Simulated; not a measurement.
Q: Np19+, 74 electrons, occupied as [Kr] 4d10 4f14 5s2 5p5.75 5d6 6s0.25 (fractional occupations, a model configuration). Calculated with a radial shooting solver on a logarithmic mesh with Libxc functionals: Dirac Kohn-Sham, HCTH/407, spin-unpolarised, spherical densities, finite nucleus; open shells fill j = l - 1/2 first; Fermi nuclear charge, rms radius 5.7436 fm. Some entries of the table are withheld. Estimate them.

orbital  occ.  eigenvalue (eV)  r(max) (bohr)
1s1/2       2        -119113.4       0.007977
2s1/2       2        -22683.60        0.04779
2p1/2       2        -21925.71        0.03397
2p3/2       4        -17887.59        0.04303
3s1/2       2        -6048.367         0.1349
3p1/2       2        -5697.574         0.1247
3p3/2       4        -4763.286         0.1426
3d3/2       4        -4200.195         0.1095
3d5/2       6        -4011.272         0.1143
4s1/2       2        -1842.823         0.2996
4p1/2       2        -1682.904         0.2952
4p3/2       4        -1436.149         0.3298
4d3/2       4        -1179.288         0.3170
4d5/2       6        -1133.742         0.3269
4f5/2       6        -795.6282         0.2764
4f7/2       8        -783.5005         0.2806
5s1/2       2        -697.8881         0.6136
5p1/2       2        -632.9723         0.6279
5p3/2    3.75        -567.4752         0.6931
5d3/2       4        -467.7636         0.7318
5d5/2       2        -456.6178         0.7506
6s1/2    0.25        -354.2841          1.148
5f5/2       0        -338.6434         0.8314
5f7/2       0        -336.1755         0.8399
6p1/2       0        -326.8938          1.198
6p3/2       0        -303.4520          1.302
6d3/2       0              (1)            (2)
6d5/2       0              (3)            (4)
7s1/2       0        -217.6198          1.898

A: 
(1) 6d3/2 eigenvalue (eV): -261.0338
(2) 6d3/2 r(max) (bohr): 1.421
(3) 6d5/2 eigenvalue (eV): -256.8663
(4) 6d5/2 r(max) (bohr): 1.448

The run behind this took 0.2 s of wall time on one thread (processor not recorded).
